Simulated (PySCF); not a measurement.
C3H11NPSi (doublet state).
Z-matrix (Å and degrees, GFN2-xTB geometry), rows numbered from 1:
```
C 
C   1  1.5224
C   2  1.5306  1  111.97
N   3  1.4380  2  112.90  1  -179.87
Si  4  1.7249  3  122.37  2   -81.04
P   5  2.2364  4  105.17  3  -179.36
H   1  1.0872  2  110.53  3   179.62
H   1  1.0877  2  110.53  3    59.62
H   1  1.0874  2  110.47  3   -60.28
H   2  1.0927  1  109.66  3  -121.14
H   2  1.0925  1  110.12  3   120.39
H   3  1.0916  2  109.34  1    60.46
H   3  1.0956  2  109.52  1   -58.00
H   4  1.0109  3  111.86  2    66.38
H   5  1.4775  4  103.34  3   -61.74
H   6  1.3831  5   96.16  4  -108.33
H   6  1.3801  5   92.93  4   159.13
```

The hyperfine couplings belong to this conformer and change with its torsions.

The species is `CCCN[SiH]P` [radical].

The calculation used UKS B3LYP, pcH-1 on C H N P Si, non-relativistic, mean-field spin-orbit, GIAO in PySCF 2.14.0. Geometry: GFN2-xTB, one conformer, isolated molecule. The geometry wasn't refined by DFT: couplings that depend on bond lengths, twists or pyramidal angles can differ widely from those at the functional's own minimum, by a factor of two or more for some ions and for spin on atoms past the first row. No stability test was run, so a lower SCF solution isn't excluded.

Principal values of hyperfine tensors in MHz (contact, dipolar and spin–orbit terms together), for some of the nuclei:

| atom | isotope | A1 | A2 | A3 |
| --- | --- | --- | --- | --- |
| Si5 | 29Si | -597.60 | -406.93 | -405.68 |
| H15 | 1H | 112.43 | 118.92 | 125.08 |
| H16 | 1H | 26.79 | 29.44 | 35.45 |
| P6 | 31P | -65.09 | -58.89 | 70.89 |
| H14 | 1H | -27.46 | -18.09 | 1.28 |
| N4 | 14N | -3.23 | -2.96 | 29.03 |
| C3 | 13C | -5.70 | -5.07 | -3.51 |
| H17 | 1H | -7.42 | -3.91 | -0.07 |

Problem. Split each tensor into its isotropic and traceless parts, and turn a_iso into mT with g = 2.0029.

Solution. a_iso is a third of the trace, T = A − a_iso, and a(mT) = a(MHz)/(g × 13.996). The tensors hold a spin–orbit part: the run splits a_iso into a_FC + a_SO, and T includes its anisotropic share.

```json
{"atom": "Si5", "a_iso (MHz)": "-470.07", "a_FC": "-470.79", "a_SO": "0.71", "a_iso (mT)": "-16.768", "T1": "-127.53", "T2": "63.14", "T3": "64.39"}
{"atom": "H15", "a_iso (MHz)": "118.81", "a_FC": "118.80", "a_SO": "0.01", "a_iso (mT)": "4.238", "T1": "-6.38", "T2": "0.11", "T3": "6.27"}
{"atom": "H16", "a_iso (MHz)": "30.56", "a_FC": "30.56", "a_SO": "0.00", "a_iso (mT)": "1.090", "T1": "-3.77", "T2": "-1.12", "T3": "4.89"}
{"atom": "P6", "a_iso (MHz)": "-17.69", "a_FC": "-17.20", "a_SO": "-0.50", "a_iso (mT)": "-0.631", "T1": "-47.40", "T2": "-41.19", "T3": "88.59"}
{"atom": "H14", "a_iso (MHz)": "-14.76", "a_FC": "-14.79", "a_SO": "0.04", "a_iso (mT)": "-0.526", "T1": "-12.70", "T2": "-3.34", "T3": "16.04"}
{"atom": "N4", "a_iso (MHz)": "7.61", "a_FC": "7.58", "a_SO": "0.03", "a_iso (mT)": "0.272", "T1": "-10.84", "T2": "-10.58", "T3": "21.42"}
{"atom": "C3", "a_iso (MHz)": "-4.76", "a_FC": "-4.77", "a_SO": "0.01", "a_iso (mT)": "-0.170", "T1": "-0.94", "T2": "-0.31", "T3": "1.25"}
{"atom": "H17", "a_iso (MHz)": "-3.80", "a_FC": "-3.82", "a_SO": "0.01", "a_iso (mT)": "-0.136", "T1": "-3.62", "T2": "-0.11", "T3": "3.73"}
```

Problem. What spin density at the nucleus of H16 lies behind its contact coupling (g_N = 5.58569)?

Solution. a_FC = 800.24 MHz bohr³ × g_N × ρ(0)/(2S). With a_FC = 30.56 MHz and 2S = 1, ρ(0) = 0.006836 bohr⁻³. In magnitude that is 2.1 % of the 1/π = 0.318 of a free hydrogen atom.

Problem. H13 (1H, g_N = 5.58569) isn't in the table. Its spin density at the nucleus is 0.003046 bohr⁻³. What is its contact coupling?

Solution. By the same relation, a_FC = 13.62 MHz. Its full tensor has the principal values 11.46, 11.89, 17.49 MHz.

Problem. Which nucleus of the table has the largest anisotropic coupling, and what is its form?

Solution. Si5: -127.5, 63.1, 64.4 MHz (the dipolar term alone has -126.8, 62.7, 64.1), axial, in the ratio +1:+1:−2, the form that spin in one p orbital centred on that nucleus gives (the nuclear moment is negative).

Problem. In a single crystal, with the field along each principal axis of the tensor of H16 in turn, what first-order splitting does this nucleus give (isotropic g, quadrupole terms neglected)?

Solution. 2 lines (I = 1/2), spaced by |A_i|/(g × 13.996): 0.96, 1.05, 1.26 mT along the axes of A1, A2 and A3.

Cost: the PySCF run behind this (17 atoms in its input) took 72 s on one thread of Arm Neoverse V2, with a peak memory of 1 GiB. The host was shared with other jobs.
